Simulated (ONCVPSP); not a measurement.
**Am (Z = 95): ONCV pseudisation with PW91, fully relativistic reference atom.**

ONCVPSP 4.0.1 was run on this input:

```
# ATOM AND REFERENCE CONFIGURATION
# atsym  z   nc   nv     iexc    psfile
  Am 95.00   16    3  -109134      upf
#
#   n    l    f
    1    0    2.00
    2    0    2.00
    2    1    6.00
    3    0    2.00
    3    1    6.00
    3    2   10.00
    4    0    2.00
    4    1    6.00
    4    2   10.00
    4    3   14.00
    5    0    2.00
    5    1    6.00
    5    2   10.00
    5    3    6.00
    6    0    2.00
    6    1    6.00
    6    2    1.00
    7    0    1.50
    7    1    0.50
#
# PSEUDOPOTENTIAL AND OPTIMIZATION
# lmax
    2
#
#   l,   rc,      ep,       ncon, nbas, qcut
    0    2.70    0.00    3    6    3.10
    1    3.30    0.00    3    6    2.80
    2    3.80    0.00    4    9    4.90
#
# LOCAL POTENTIAL
# lloc, lpopt,  rc(5),   dvloc0
    4    2    2.55    0.00
#
# VANDERBILT-KLEINMAN-BYLANDER PROJECTORs
# l, nproj, debl
    0    1    1.20
    1    3    2.90
    2    3    0.30
#
# MODEL CORE CHARGE
# icmod, fcfact, rcfact
    3    5.00    1.55
#
# LOG DERIVATIVE ANALYSIS
# epsh1, epsh2, depsh
   -2.00    5.00    0.02
#
# OUTPUT GRID
# rlmax, drl
    6.00    0.01
#
# TEST CONFIGURATIONS
# ncnf
    4
# nvcnf
#   n    l    f
    3
    6    2    1.00
    7    0    2.00
    7    1    0.00
#
    3
    6    2    1.00
    7    0    1.00
    7    1    0.00
#
    3
    6    2    1.00
    7    0    0.00
    7    1    0.00
#
    3
    6    2    0.00
    7    0    2.00
    7    1    0.00
#
```

Command:

```bash
oncvpspr.x < Am.dat > Am.out
```

The program printed (shortened: citation, most of the input echo, consistency checks and plot data are left out):

```
ONCVPSP  (Optimized Norm-Conservinng Vanderbilt PSeudopotential)
relativistic version 4.0.1

#   n    l    f        energy (Ha)
    1    0    2.00    -4.6065384D+03
    2    0    2.00    -8.7099387D+02
    2    1    6.00    -6.7506588D+02    -8.4043790D+02
    3    0    2.00    -2.2222647D+02
    3    1    6.00    -1.6996311D+02    -2.0839387D+02
    3    2   10.00    -1.4080834D+02    -1.4845338D+02
    4    0    2.00    -5.7789660D+01
    4    1    6.00    -4.1326361D+01    -5.1509514D+01
    4    2   10.00    -2.9598718D+01    -3.1449204D+01
    4    3   14.00    -1.6103008D+01    -1.6598562D+01
    5    0    2.00    -1.3119719D+01
    5    1    6.00    -8.1166122D+00    -1.0624759D+01
    5    2   10.00    -4.1069583D+00    -4.4811958D+00
    5    3    6.00    -2.2346510D-01    -2.6930288D-01
    6    0    2.00    -2.0042051D+00
    6    1    6.00    -8.6266790D-01    -1.2707975D+00
    6    2    1.00    -9.2541271D-02    -1.1407824D-01
    7    0    1.50    -1.8314359D-01
    7    1    0.50    -4.9330649D-02    -7.4315065D-02

Reference configufation results
  iterations    41
  all-electron total energy (Ha)   -3.05231765D+04

Begin loop to  construct optimized pseudo wave functions
and semi-local pseudopoentials for all angular momenta

Calculating optimized projector #   1

 for l=   0

    Fraction of norm inside rc  0.181288
    Optimizing pswf for qcut=   3.10 a_B^-1,  ecut=   4.81 Ha
    Residual kinetic energy error=  1.27D-04 Ha

    Energy error per electron        Cutoff
         Ha          eV             Ha
         0.01000     0.27211        1.20
         0.00100     0.02721        2.04
         0.00010     0.00272        5.97
         0.00001     0.00027       24.57

   Wellstate for l =  1  n = 10 kap= -2
     eigenvalue =   2.8507
     asymptotic potential =   3.3507
     half-point radius =  5.6558

   Wellstate for l =  1  n = 12 kap= -2
     eigenvalue =   5.7507
     asymptotic potential =   6.2507
     half-point radius =  5.6160

Calculating optimized projector #   1

 for l=   1

    Fraction of norm inside rc  0.068423
    Optimizing pswf for qcut=   2.80 a_B^-1,  ecut=   3.91 Ha
    Residual kinetic energy error=  3.34D-04 Ha

    Energy error per electron        Cutoff
         Ha          eV             Ha
         0.01000     0.27211        0.36
         0.00100     0.02721        3.27
         0.00010     0.00272        7.26
         0.00001     0.00027       13.92

Calculating optimized projector #   2

 for l=   1

    Fraction of norm inside rc  0.170258
    Optimizing pswf for qcut=   2.80 a_B^-1,  ecut=   3.91 Ha
    Residual kinetic energy error=  1.52D-01 Ha

    Energy error per electron        Cutoff
         Ha          eV             Ha
         0.01000     0.27211       16.84
         0.00100     0.02721       20.30
         0.00010     0.00272       28.74
         0.00001     0.00027       47.21

Calculating optimized projector #   3

 for l=   1

    Fraction of norm inside rc  0.122539
    Optimizing pswf for qcut=   2.80 a_B^-1,  ecut=   3.91 Ha
    Residual kinetic energy error=  7.56D-01 Ha

    Energy error per electron        Cutoff
         Ha          eV             Ha
         0.01000     0.27211       24.28
         0.00100     0.02721       29.70
         0.00010     0.00272       44.59
         0.00001     0.00027       78.28

   Wellstate for l =  1  n = 10 kap=  1
     eigenvalue =   2.8257

   Wellstate for l =  1  n = 12 kap=  1
     eigenvalue =   5.6585

Calculating optimized projector #   1

 for l=   1

    Fraction of norm inside rc  0.154303
    Optimizing pswf for qcut=   2.80 a_B^-1,  ecut=   3.91 Ha
    Residual kinetic energy error=  1.11D-05 Ha

    Energy error per electron        Cutoff
         Ha          eV             Ha
         0.01000     0.27211        0.38
         0.00100     0.02721        1.58
         0.00010     0.00272        2.44
         0.00001     0.00027        4.68

Calculating optimized projector #   2

 for l=   1

    Fraction of norm inside rc  0.201630
    Optimizing pswf for qcut=   2.80 a_B^-1,  ecut=   3.91 Ha
    Residual kinetic energy error=  9.18D-02 Ha

    Energy error per electron        Cutoff
         Ha          eV             Ha
         0.01000     0.27211        6.94
         0.00100     0.02721       12.68
         0.00010     0.00272       17.66
         0.00001     0.00027       27.71

Calculating optimized projector #   3

 for l=   1

    Fraction of norm inside rc  0.137334
    Optimizing pswf for qcut=   2.80 a_B^-1,  ecut=   3.91 Ha
    Residual kinetic energy error=  6.81D-01 Ha

    Energy error per electron        Cutoff
         Ha          eV             Ha
         0.01000     0.27211       11.81
         0.00100     0.02721       15.68
         0.00010     0.00272       18.75
         0.00001     0.00027       52.73

   Wellstate for l =  2  n =  7 kap= -3
     eigenvalue =   0.2075
     asymptotic potential =   0.7075
     half-point radius =  8.1065

   Wellstate for l =  2  n =  8 kap= -3
     eigenvalue =   0.5075
     asymptotic potential =   1.0075
     half-point radius =  9.0112

Calculating optimized projector #   1

 for l=   2

    Fraction of norm inside rc  0.726085
    Optimizing pswf for qcut=   4.90 a_B^-1,  ecut=  12.00 Ha
    Residual kinetic energy error=  3.15D-10 Ha

    Energy error per electron        Cutoff
         Ha          eV             Ha
         0.01000     0.27211        3.78
         0.00100     0.02721        5.40
         0.00010     0.00272        6.84
         0.00001     0.00027        8.14

Calculating optimized projector #   2

 for l=   2

    Fraction of norm inside rc  0.207048
    Optimizing pswf for qcut=   4.90 a_B^-1,  ecut=  12.00 Ha
    Residual kinetic energy error=  2.58D-10 Ha

    Energy error per electron        Cutoff
         Ha          eV             Ha
         0.01000     0.27211        3.66
         0.00100     0.02721        5.29
         0.00010     0.00272        6.77
         0.00001     0.00027        8.11

Calculating optimized projector #   3

 for l=   2

    Fraction of norm inside rc  0.169053
    Optimizing pswf for qcut=   4.90 a_B^-1,  ecut=  12.00 Ha
    Residual kinetic energy error=  2.62D-10 Ha

    Energy error per electron        Cutoff
         Ha          eV             Ha
         0.01000     0.27211        3.78
         0.00100     0.02721        5.41
         0.00010     0.00272        6.87
         0.00001     0.00027        8.18

   Wellstate for l =  2  n =  7 kap=  2
     eigenvalue =   0.1859

   Wellstate for l =  2  n =  8 kap=  2
     eigenvalue =   0.4954

Calculating optimized projector #   1

 for l=   2

    Fraction of norm inside rc  0.783336
    Optimizing pswf for qcut=   4.90 a_B^-1,  ecut=  12.00 Ha
    Residual kinetic energy error=  4.12D-10 Ha

    Energy error per electron        Cutoff
         Ha          eV             Ha
         0.01000     0.27211        4.16
         0.00100     0.02721        5.79
         0.00010     0.00272        7.18
         0.00001     0.00027        8.40

Calculating optimized projector #   2

 for l=   2

    Fraction of norm inside rc  0.191766
    Optimizing pswf for qcut=   4.90 a_B^-1,  ecut=  12.00 Ha
    Residual kinetic energy error=  3.48D-10 Ha

    Energy error per electron        Cutoff
         Ha          eV             Ha
         0.01000     0.27211        3.88
         0.00100     0.02721        5.58
         0.00010     0.00272        7.05
         0.00001     0.00027        8.34

Calculating optimized projector #   3

 for l=   2

    Fraction of norm inside rc  0.174238
    Optimizing pswf for qcut=   4.90 a_B^-1,  ecut=  12.00 Ha
    Residual kinetic energy error=  5.00D-10 Ha

    Energy error per electron        Cutoff
         Ha          eV             Ha
         0.01000     0.27211        4.03
         0.00100     0.02721        5.74
         0.00010     0.00272        7.21
         0.00001     0.00027        8.48

Construct Vanderbilt / Kleinmman-Bylander projectors

B matrix Hermiticity error, ll=  1  kap= -2
   1   2    6.6439D-05
   1   3    9.0152D-05
   2   3   -1.7094D-04

  Orthonormal projector coefficients  2.5413E+01  3.6014E+00  8.0047E-01

B matrix Hermiticity error, ll=  1  kap=  1
   1   2    7.9515D-05
   1   3    1.1958D-04
   2   3   -1.8649D-04

  Orthonormal projector coefficients  4.2313E+00  2.1059E+00  4.0725E-01

B matrix Hermiticity error, ll=  2  kap= -3
   1   2    1.4525D-05
   1   3   -2.5101D-05
   2   3    1.0484D-05

  Orthonormal projector coefficients -3.3001E-01  2.0634E-01  7.3493E-02

B matrix Hermiticity error, ll=  2  kap=  2
   1   2    1.5901D-05
   1   3   -2.7480D-05
   2   3    1.0431D-05

  Orthonormal projector coefficients -5.6671E-01 -3.4073E-01  9.7578E-02

 Orthonormal scalar projector coefficients, l =  1
  1.7482E+01  3.2789E+00  7.7070E-01  4.6424E-01  1.2874E-01  5.5556E-04

 Orthonormal spin-orbit projector coefficients, l =  1
  1.5981E+01 -1.4558E+00  1.3705E+00 -6.8103E-01  1.6893E-01 -3.1992E-03

 Orthonormal scalar projector coefficients, l =  2
 -3.9579E-01  1.3435E-01 -1.0358E-01  1.0751E-02  2.2798E-04 -2.6819E-06

 Orthonormal spin-orbit projector coefficients, l =  2
  2.3393E-01  5.7103E-02  1.4174E-02 -2.4876E-03  1.1707E-03 -1.9455E-05

Model core correction analysis
  based on d2Exc/dn_idn_j

d2excae - all-electron derivatives

   -1.539961D-02   -1.520473D-02   -8.301594D-03
   -1.520220D-02   -2.088045D-02   -1.394411D-02
   -8.296824D-03   -1.393702D-02   -2.058020D-02

d2excps - pseudofunction derivatives with no core correction

   -4.155470D-02   -2.585278D-02   -1.190618D-02
   -2.585266D-02   -2.815646D-02   -1.756793D-02
   -1.190546D-02   -1.756264D-02   -2.353919D-02

rms 2nd derivative error    1.067130E-02

rmatch, rhocmatch    2.8681    0.1053

Teter function model core charge with specified parameters

d2excps - pseudofunction derivatives with core correction

   -2.023682D-02   -1.535488D-02   -8.587091D-03
   -1.535479D-02   -1.853634D-02   -1.369604D-02
   -8.597501D-03   -1.370978D-02   -1.929587D-02

rms 2nd derivative error    1.852143E-03

Pseudoatom total energy   -1.387578

Diagnostic tests using Vanderbilt-Kleinman-Bylander pseudopotentials
  relativistic with J = L +/- 1/2 projectors

   l  kap   rcore       rmatch      e in        delta e    norm test   slope test

   0  -1   2.7015190   2.7835429  -0.1831436  -0.0000234   0.9999335   1.0003346

   1  -2   3.3108489   3.4113735  -0.0493306  -0.0000097   0.9998062   1.0001203
   1   1   3.3108489   3.4113735  -0.0743151  -0.0000060   0.9999511   1.0001642
   1  -2   3.3108489   3.4113735   2.8506694   0.0000061   1.0003506   1.0003506
   1   1   3.3108489   3.4113735   2.7584773   0.0001135   1.0001787   1.0001787
   1  -2   3.3108489   3.4113735   5.7506694   0.0003062   0.9996083   0.9996083
   1   1   3.3108489   3.4113735   5.6628030  -0.0002439   0.9644658   0.9644658

   2  -3   3.8220019   3.9380462  -0.0925413   0.0000001   1.0000315   1.0000392
   2   2   3.8220019   3.9380462  -0.1140782  -0.0000018   1.0000444   1.0000306
   2  -3   3.8220019   3.9380462   0.2074587   0.0000010   1.0000873   1.0000873
   2   2   3.8220019   3.9380462   0.1954113  -0.0000025   1.0000860   1.0000860
   2  -3   3.8220019   3.9380462   0.5074587   0.0000036   1.0000897   1.0000897
   2   2   3.8220019   3.9380462   0.4969488   0.0000028   1.0000852   1.0000852

Diagnostic tests using Vanderbilt-Kleinman-Bylander pseudopotentials
  relativistic with scalar and spin-orbit non-local projectors

   l  kap   rcore       rmatch      e in        delta e    norm test   slope test

   0  -1   2.7015190   2.7835429  -0.1831436  -0.0000234   0.9999335   1.0003346

   1  -2   3.3108489   3.4113735  -0.0493306  -0.0000074   0.9998539   1.0000969
   1   1   3.3108489   3.4113735  -0.0743151  -0.0000446   0.9996070   1.0010595
   1  -2   3.3108489   3.4113735   2.8506694   0.0001389   1.0003955   1.0003955
   1   1   3.3108489   3.4113735   2.7584773  -0.0004503   1.0000388   1.0000388
   1  -2   3.3108489   3.4113735   5.7506694   0.0003076   0.9995768   0.9995768
   1   1   3.3108489   3.4113735   5.6628030  -0.0004684   1.0046238   1.0046238

   2  -3   3.8220019   3.9380462  -0.0925413  -0.0000069   1.0000333   0.9999778
   2   2   3.8220019   3.9380462  -0.1140782  -0.0000155   1.0000382   0.9999329
   2  -3   3.8220019   3.9380462   0.2074587  -0.0000012   1.0000734   1.0000734
   2   2   3.8220019   3.9380462   0.1954113  -0.0000033   1.0000757   1.0000757
   2  -3   3.8220019   3.9380462   0.5074587   0.0000037   1.0000945   1.0000945
   2   2   3.8220019   3.9380462   0.4969488  -0.0000034   1.0001034   1.0001034

Ghost test for J = L + 1/2

 Testing for bound ghosts
   n   l    E NL Schr. Eq   E Basis Diag.   E Cutoff

   1   0       -0.183167       -0.178574     16.94

   2   1       -0.049340       -0.036291     20.03

   3   2       -0.092541       -0.092330     37.97

 Testing for highly-localized positive-energy ghosts
       l    <radius>/rc     E Basis Diag.   E Cutoff

       0        0.533558        0.062164     16.94  WARNING - GHOST(+)

       1        0.785747        5.545830     20.03  WARNING - GHOST(+)

       1        0.574199        9.515308     20.03  WARNING - GHOST(+)

       1        0.853385       29.504791     20.03  WARNING - GHOST(+)

Ghost test for J = L - 1/2

 Testing for bound ghosts
   n   l    E NL Schr. Eq   E Basis Diag.   E Cutoff

   1   0       -0.183167       -0.178574     16.94

   2   1       -0.074321       -0.068488     20.03

   3   2       -0.114080       -0.113982     37.97

 Testing for highly-localized positive-energy ghosts
       l    <radius>/rc     E Basis Diag.   E Cutoff

       0        0.533558        0.062164     16.94  WARNING - GHOST(+)

       1        0.291454        5.660997     20.03  WARNING - GHOST(+)

Test configuration 0

   n   l kap    f        eae           eps        diff
   1   0  -1  2.0000-4606.53840788
   2   0  -1  2.0000 -870.99387320
   2   1  -2  4.0000 -675.06587501
   2   1   1  2.0000 -840.43789684
   3   0  -1  2.0000 -222.22647460
   3   1  -2  4.0000 -169.96310533
   3   1   1  2.0000 -208.39387125
   3   2  -3  6.0000 -140.80833809
   3   2   2  4.0000 -148.45338339
   4   0  -1  2.0000  -57.78966000
   4   1  -2  4.0000  -41.32636123
   4   1   1  2.0000  -51.50951389
   4   2  -3  6.0000  -29.59871836
   4   2   2  4.0000  -31.44920353
   4   3  -4  8.0000  -16.10300848
   4   3   3  6.0000  -16.59856206
   5   0  -1  2.0000  -13.11971861
   5   1  -2  4.0000   -8.11661221
   5   1   1  2.0000  -10.62475885
   5   2  -3  6.0000   -4.10695826
   5   2   2  4.0000   -4.48119584
   5   3  -4  3.4286   -0.22346510
   5   3   3  2.5714   -0.26930288
   6   0  -1  2.0000   -2.00420512
   6   1  -2  4.0000   -0.86266790
   6   1   1  2.0000   -1.27079752
   6   2  -3  0.6000   -0.09254127   -0.09254118    9.09E-08
   6   2   2  0.4000   -0.11407824   -0.11408005   -1.80E-06
   7   0  -1  1.5000   -0.18314359   -0.18316695   -2.34E-05
   7   1  -2  0.3333   -0.04933065   -0.04934030   -9.65E-06
   7   1   1  0.1667   -0.07431506   -0.07432107   -6.00E-06

    Total energies and differences
      AE_ref= -3.05231765E+04  AE_tst= -3.05231765E+04  dif=  0.00E+00
      PS_ref= -1.38757764E+00  PS_tst= -1.38757764E+00  dif= -1.78E-15
      PSP excitation error=  1.78E-15

Test configuration 1

   n   l kap    f        eae           eps        diff
   1   0  -1  2.0000-4606.51036752
   2   0  -1  2.0000 -870.96620914
   2   1  -2  4.0000 -675.03823150
   2   1   1  2.0000 -840.41020297
   3   0  -1  2.0000 -222.19892461
   3   1  -2  4.0000 -169.93555833
   3   1   1  2.0000 -208.36631669
   3   2  -3  6.0000 -140.78079745
   3   2   2  4.0000 -148.42584022
   4   0  -1  2.0000  -57.76206265
   4   1  -2  4.0000  -41.29876251
   4   1   1  2.0000  -51.48191794
   4   2  -3  6.0000  -29.57112489
   4   2   2  4.0000  -31.42161023
   4   3  -4  8.0000  -16.07542772
   4   3   3  6.0000  -16.57098218
   5   0  -1  2.0000  -13.09210709
   5   1  -2  4.0000   -8.08897913
   5   1   1  2.0000  -10.59714324
   5   2  -3  6.0000   -4.07930144
   5   2   2  4.0000   -4.45354789
   5   3  -4  3.4286   -0.19586336
   5   3   3  2.5714   -0.24164480
   6   0  -1  2.0000   -1.97613249
   6   1  -2  4.0000   -0.83496843
   6   1   1  2.0000   -1.24274101
   6   2  -3  0.6000   -0.07157466   -0.07139115    1.84E-04
   6   2   2  0.4000   -0.09201454   -0.09178219    2.32E-04
   7   0  -1  2.0000   -0.16551940   -0.16521903    3.00E-04
   7   1  -2  0.0000   -0.03776413   -0.03776413    0.00E+00
   7   1   1  0.0000   -0.06058442   -0.06058442    0.00E+00

    Total energies and differences
      AE_ref= -3.05231765E+04  AE_tst= -3.05232378E+04  dif= -6.14E-02
      PS_ref= -1.38757764E+00  PS_tst= -1.44866941E+00  dif= -6.11E-02
      PSP excitation error= -2.68E-04

Test configuration 2

   n   l kap    f        eae           eps        diff
   1   0  -1  2.0000-4606.74486457
   2   0  -1  2.0000 -871.19940040
   2   1  -2  4.0000 -675.27138276
   2   1   1  2.0000 -840.64355912
   3   0  -1  2.0000 -222.43166378
   3   1  -2  4.0000 -170.16828822
   3   1   1  2.0000 -208.59908264
   3   2  -3  6.0000 -141.01350108
   3   2   2  4.0000 -148.65855593
   4   0  -1  2.0000  -57.99487296
   4   1  -2  4.0000  -41.53157123
   4   1   1  2.0000  -51.71472762
   4   2  -3  6.0000  -29.80391355
   4   2   2  4.0000  -31.65440145
   4   3  -4  8.0000  -16.30817744
   4   3   3  6.0000  -16.80373076
   5   0  -1  2.0000  -13.32486398
   5   1  -2  4.0000   -8.32179199
   5   1   1  2.0000  -10.82991246
   5   2  -3  6.0000   -4.31214582
   5   2   2  4.0000   -4.68637813
   5   3  -4  3.4286   -0.42846543
   5   3   3  2.5714   -0.47440445
   6   0  -1  2.0000   -2.20973417
   6   1  -2  4.0000   -1.06805544
   6   1   1  2.0000   -1.47643323
   6   2  -3  0.6000   -0.28170042   -0.28733133   -5.63E-03
   6   2   2  0.4000   -0.30649566   -0.31183631   -5.34E-03
   7   0  -1  1.0000   -0.35982668   -0.36725177   -7.43E-03
   7   1  -2  0.0000   -0.19282106   -0.19282106    0.00E+00
   7   1   1  0.0000   -0.23131477   -0.23131477    0.00E+00

    Total energies and differences
      AE_ref= -3.05231765E+04  AE_tst= -3.05229772E+04  dif=  1.99E-01
      PS_ref= -1.38757764E+00  PS_tst= -1.18502577E+00  dif=  2.03E-01
      PSP excitation error= -3.26E-03

Test configuration 3

   n   l kap    f        eae           eps        diff
   1   0  -1  2.0000-4607.01742794
   2   0  -1  2.0000 -871.47007188
   2   1  -2  4.0000 -675.54199178
   2   1   1  2.0000 -840.91447739
   3   0  -1  2.0000 -222.70146764
   3   1  -2  4.0000 -170.43806994
   3   1   1  2.0000 -208.86893729
   3   2  -3  6.0000 -141.28327194
   3   2   2  4.0000 -148.92835415
   4   0  -1  2.0000  -58.26474300
   4   1  -2  4.0000  -41.80143387
   4   1   1  2.0000  -51.98459746
   4   2  -3  6.0000  -30.07374685
   4   2   2  4.0000  -31.92424115
   4   3  -4  8.0000  -16.57793637
   4   3   3  6.0000  -17.07348887
   5   0  -1  2.0000  -13.59456783
   5   1  -2  4.0000   -8.59157954
   5   1   1  2.0000  -11.09963411
   5   2  -3  6.0000   -4.58200890
   5   2   2  4.0000   -4.95621404
   5   3  -4  3.4286   -0.69726619
   5   3   3  2.5714   -0.74349994
   6   0  -1  2.0000   -2.48035418
   6   1  -2  4.0000   -1.33580084
   6   1   1  2.0000   -1.74646604
   6   2  -3  0.6000   -0.52212962   -0.53654594   -1.44E-02
   6   2   2  0.4000   -0.55105779   -0.56527469   -1.42E-02
   7   0  -1  0.0000   -0.57677927   -0.57677927    0.00E+00
   7   1  -2  0.0000   -0.37518321   -0.37518321    0.00E+00
   7   1   1  0.0000   -0.42798214   -0.42798214    0.00E+00

    Total energies and differences
      AE_ref= -3.05231765E+04  AE_tst= -3.05225112E+04  dif=  6.65E-01
      PS_ref= -1.38757764E+00  PS_tst= -7.06027497E-01  dif=  6.82E-01
      PSP excitation error= -1.62E-02

Test configuration 4

   n   l kap    f        eae           eps        diff
   1   0  -1  2.0000-4606.79193083
   2   0  -1  2.0000 -871.24902215
   2   1  -2  4.0000 -675.32107988
   2   1   1  2.0000 -840.69299141
   3   0  -1  2.0000 -222.48039870
   3   1  -2  4.0000 -170.21699210
   3   1   1  2.0000 -208.64786504
   3   2  -3  6.0000 -141.06245091
   3   2   2  4.0000 -148.70756045
   4   0  -1  2.0000  -58.04346311
   4   1  -2  4.0000  -41.58020329
   4   1   1  2.0000  -51.76332439
   4   2  -3  6.0000  -29.85259490
   4   2   2  4.0000  -31.70307694
   4   3  -4  8.0000  -16.35675715
   4   3   3  6.0000  -16.85230809
   5   0  -1  2.0000  -13.37360053
   5   1  -2  4.0000   -8.37088493
   5   1   1  2.0000  -10.87872403
   5   2  -3  6.0000   -4.36200683
   5   2   2  4.0000   -4.73605724
   5   3  -4  3.4286   -0.47757331
   5   3   3  2.5714   -0.52378022
   6   0  -1  2.0000   -2.26099447
   6   1  -2  4.0000   -1.11370042
   6   1   1  2.0000   -1.52579404
   6   2  -3  0.0000   -0.31244112   -0.31244112    0.00E+00
   6   2   2  0.0000   -0.33899896   -0.33899896    0.00E+00
   7   0  -1  2.0000   -0.38313802   -0.38706025   -3.92E-03
   7   1  -2  0.0000   -0.20619498   -0.20619498    0.00E+00
   7   1   1  0.0000   -0.24862465   -0.24862465    0.00E+00

    Total energies and differences
      AE_ref= -3.05231765E+04  AE_tst= -3.05230414E+04  dif=  1.35E-01
      PS_ref= -1.38757764E+00  PS_tst= -1.25065491E+00  dif=  1.37E-01
      PSP excitation error= -1.87E-03
```

The run took about 16 s on one core of a shared server CPU.
